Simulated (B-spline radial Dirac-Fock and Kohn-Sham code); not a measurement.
The Md atom: differential elastic cross section for electrons at 715 eV

Calculated with a radial atomic solver, using relativistic (Dirac) partial waves in the static field of the Dirac-Fock atom with Furness-McCarthy exchange, without polarisation or absorption potentials.

```csv
θ (°),dσ/dΩ (Å²/sr),Sherman function
0,60.3,0.000
10,6.24,0.004
20,1.03,0.020
30,0.318,-0.035
40,0.0896,-0.148
50,0.160,0.083
60,0.157,0.183
70,0.0335,0.439
80,0.0169,-0.549
90,0.116,-0.157
100,0.130,-0.085
110,0.0376,-0.099
120,0.00958,-0.452
130,0.0752,-0.100
140,0.0825,-0.078
150,0.0115,-0.176
160,0.0390,0.029
170,0.215,0.006
180,0.324,0.000
```

The total elastic cross section is 3.73 Å², the first transport cross section 0.936 Å² and the second, weighted with (3/2) sin²θ, 1.14 Å². The mean deflection is ⟨1 − cos θ⟩ = 0.251, and 12 % of the collisions scatter beyond 90°.

On this grid of angles the cross section has minima near 40°, 80°, 120°, 150°, from interference among the few low partial waves with large phase shifts.
